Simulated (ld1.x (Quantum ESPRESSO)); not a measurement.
**Scattering properties, PAW potential for Cs**

- Element: caesium (Cs)
- Generator: ld1.x (Quantum ESPRESSO) 7.5
- Type: PAW
- Functional: PBE
- Relativity: fully relativistic
- Frozen core: [Kr] 4d10
- Valence charge: 9
- Reference configuration: 5s2 5p6 5d0 6s1 6p0
- Partial waves: 5s (bound): rcut 2.50, rcutus 2.75 bohr; 6s (bound): rcut 2.50, rcutus 2.75 bohr; 5p (bound): rcut 2.75, rcutus 3.00 bohr; 6p (bound, empty): rcut 2.75, rcutus 3.00 bohr; 5d (bound, empty): rcut 3.15, rcutus 4.20 bohr; 5d channel at 4.15 Ry: rcut 3.15, rcutus 4.20 bohr
- Local potential: all-electron potential smoothed inside 3.15 bohr (lloc = -1)
- Core correction: Bessel-smoothed model core inside 2.85 bohr
- Augmentation charge: PSQ, inside the norm-conserving radii

Open shells are filled in proportion to 2j + 1 (rel_dist='average').

The phase is arctan(r·u′/u) with u = r·R(r), unwrapped; energies in Ry, scanned from -4 to 5 Ry. A pole is an energy at which the radial function vanishes at the test radius. The pseudo phase is shifted by a multiple of π to meet the all-electron one at the reference energy, and phase errors are pseudo minus all-electron; the curves can meet again beyond the range given. Levels narrower than the energy grid can be missing from the lists of poles.

Q: For each channel, where are the poles, and over which energies does the pseudopotential scatter like the atom?

A:

```
channel  radius (bohr)  reference energy (Ry)  poles, all-electron      poles, pseudo  unbroken range about the reference energy with phases within 0.05 rad  phase error 1 Ry above the reference energy (rad)
      s           4.53                  -0.15    -1.95, 0.71, 3.84  -1.95, 0.71, 4.06                                                              below 1.8                                             +0.001
   p1/2           4.53                  -0.06    -1.05, 1.23, 4.49  -1.05, 1.00, 2.33                                                              below 0.9                                             -0.051
   p3/2           4.53                  -0.05    -0.92, 1.33, 4.65  -0.92, 1.03, 3.69                                                              below 0.1                                             -0.076
   d3/2           4.53                  -0.03           0.30, 2.44         0.32, 2.54                                                              below 0.7                                             +0.185
   d5/2           4.53                  -0.03           0.32, 2.47         0.33, 2.55                                                              below 0.7                                             +0.149
```

The ghost test of this file was not conclusive.

Phases in the p3/2 channel:

```tsv
E (Ry)	all-electron	pseudo
-4.00	1.457	1.457
-3.52	1.449	1.449
-3.04	1.439	1.439
-2.56	1.425	1.425
-2.08	1.406	1.406
-1.60	1.375	1.375
-1.12	1.267	1.268
-0.64	-1.806	-1.805
-0.16	-2.014	-2.014
0.32	-3.471	-3.875
0.80	-4.533	-4.615
1.28	-4.701	-4.795
1.76	-4.796	-5.088
2.24	-4.927	-7.355
2.72	-5.627	-7.721
3.20	-7.538	-7.807
3.68	-7.740	-7.853
4.16	-7.811	-7.889
4.64	-7.854	-7.926
```

The run behind this took 1.7 s on one thread (processor not recorded).
